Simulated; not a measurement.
A set of 12 reactions (redistribution), with CCSD(T)/CBS values in kJ/mol:

```tsv
reaction	ΔE
`[NH]=[Nb]([NH2])([OH])[F]` + `CB(C)O` → `[CH3][Nb](=[NH])([NH2])[F]` + `CB(O)O`	24.6
`CO[SiH](Cl)[GeH3]` + `CCO[SiH3]` → `CO[SiH](Cl)O[SiH3]` + `C[CH2][GeH3]`	-196.6
`Cl[SiH2]I` + `O[SiH](F)[S][GeH3]` → `O[SiH](F)S[SiH2]Cl` + `[GeH3][I]`	-14.5
`O[SiH2]C[AsH2]` + `C[SiH2]C(F)Cl` → `O[SiH2]C(F)Cl` + `C[SiH2]C[AsH2]`	7.2
`CO[SiH](O)[SiH](O)O` + `CN([SiH3])[SiH2]O` → `CO[SiH](O)[SiH2]O` + `CN([SiH3])[SiH](O)O`	-11.4
`[SiH3][SiH2]Br` + `O[SiH](F)N[SiH3]` → `O[SiH](F)[SiH2]Br` + `[SiH3]N[SiH3]`	43.5
`CO[SiH](Cl)[GeH3]` + `O[SiH2][SiH2]Cl` → `CO[SiH](Cl)Cl` + `O[SiH2][SiH2][GeH3]`	-37.9
`B[Te][SiH2]N` + `C[SiH](N)O` → `N[SiH2][SiH](N)O` + `B[Te]C`	113.5
`C[SiH2][Te]B(O)O` + `F[SiH2][SiH3]` → `OB(O)[SiH2]F` + `C[SiH2][Te][SiH3]`	-2.0
`OC[SiH2][AsH2]` + `FB[SeH]` → `OC[SiH2][SeH]` + `FB[AsH2]`	30.3
`N#[C][GaH2]` + `F[B]1[CH2][GeH2]1` → `N#[C][GaH][F]` + `[BH]1[CH2][GeH2]1`	22.8
`[NH2][GeH]` + `C[CH2][In]([F])[F]` → `C[CH2][GeH]` + `[NH2][In]([F])[F]`	87.8
```

Gas-phase electronic energies from the program, PBE0-D4/def2-TZVP geometries. CCSD(T)/CBS adds triple-zeta CCSD(T) − MP2 to the extrapolated MP2 energy (def2 sets, frozen cores). This one scheme is used for every species. DFT in def2-TZVPP. B3LYP here is the variant with VWN-RPA as its local correlation; programs differ in this. def2 core potentials past Kr. For As, Br, Ga, Ge, I, In, Nb, Se, Te outer-core shells are correlated without core-valence functions, which leaves a few kJ/mol of doubt a bond. Scalar relativity is left out up to krypton. One conformer a species, not always the lowest.

Task: Give the mean, mean absolute and largest difference (level minus CCSD(T)/CBS, kJ/mol) for: PBE-D4, r2SCAN-D4, B3LYP-D4, ωB97M-V, B2PLYP, r2SCAN, PBE0, HF/def2-TZVPP, MP2/def2-TZVPP, CCSD(T)/def2-TZVPP, HF/def2-QZVPP, MP2/def2-QZVPP, MP2/CBS(def2), CCSD/CBS(def2). (Estimate.)

Result: The calculation gave: 
```json
{"level": "PBE-D4", "mean": "3.8", "mean absolute": "6.6", "largest": "30.1"}
{"level": "r2SCAN-D4", "mean": "3.2", "mean absolute": "4.2", "largest": "10.4"}
{"level": "B3LYP-D4", "mean": "1.7", "mean absolute": "4.0", "largest": "11.2"}
{"level": "ωB97M-V", "mean": "1.6", "mean absolute": "2.7", "largest": "7.1"}
{"level": "B2PLYP", "mean": "1.4", "mean absolute": "2.1", "largest": "7.0"}
{"level": "r2SCAN", "mean": "3.3", "mean absolute": "4.3", "largest": "10.9"}
{"level": "PBE0", "mean": "3.3", "mean absolute": "4.1", "largest": "20.8"}
{"level": "HF/def2-TZVPP", "mean": "-0.4", "mean absolute": "5.0", "largest": "12.1"}
{"level": "MP2/def2-TZVPP", "mean": "-0.1", "mean absolute": "2.9", "largest": "-9.3"}
{"level": "CCSD(T)/def2-TZVPP", "mean": "0.1", "mean absolute": "1.3", "largest": "2.6"}
{"level": "HF/def2-QZVPP", "mean": "-0.7", "mean absolute": "5.1", "largest": "12.0"}
{"level": "MP2/def2-QZVPP", "mean": "-0.3", "mean absolute": "2.9", "largest": "-10.7"}
{"level": "MP2/CBS(def2)", "mean": "-0.2", "mean absolute": "3.0", "largest": "-10.7"}
{"level": "CCSD/CBS(def2)", "mean": "-0.1", "mean absolute": "1.1", "largest": "2.6"}
```

The largest T1 diagnostic in the set is 0.020, for `[NH]=[Nb]([NH2])([OH])[F]` (customary mark 0.02).

CCSD(T)/CBS is a level of theory with its own doubt, and the functionals carry their triple-zeta basis error, so these figures describe this set and don't rank the functionals.

Wall times of runs on species here (5 to 15 atoms): PBE-D4/def2-TZVPP single point (47 runs), 0.7 to 11 s each on 2 to 4 threads, plus one NVIDIA H100 GPU for 7 of the runs; B3LYP-D4/def2-TZVPP single point (47 runs), 1 to 20 s each on 2 to 4 threads, plus one NVIDIA H100 GPU for 7 of the runs; B97M-V/def2-TZVPP single point (34 runs), 1.9 to 25 s each on 2 to 4 threads; MP2/def2-QZVPP single point (42 runs), 4.1 to 32 s each on 2 to 4 threads, plus one NVIDIA H100 GPU for 8 of the runs; PBE0-D4/def2-TZVP relaxation (47 runs), 4.5 s to 2.2 min each on 2 to 4 threads, plus one NVIDIA H100 GPU for 8 of the runs; PBE0-D4/def2-TZVP vibrational analysis (33 runs), 13 s to 4.2 min each on 2 to 4 threads. They ran on various AMD EPYC, Arm Neoverse and Intel Xeon processors (where recorded). Some hosts and some GPUs were shared with other jobs. The program was a development build.
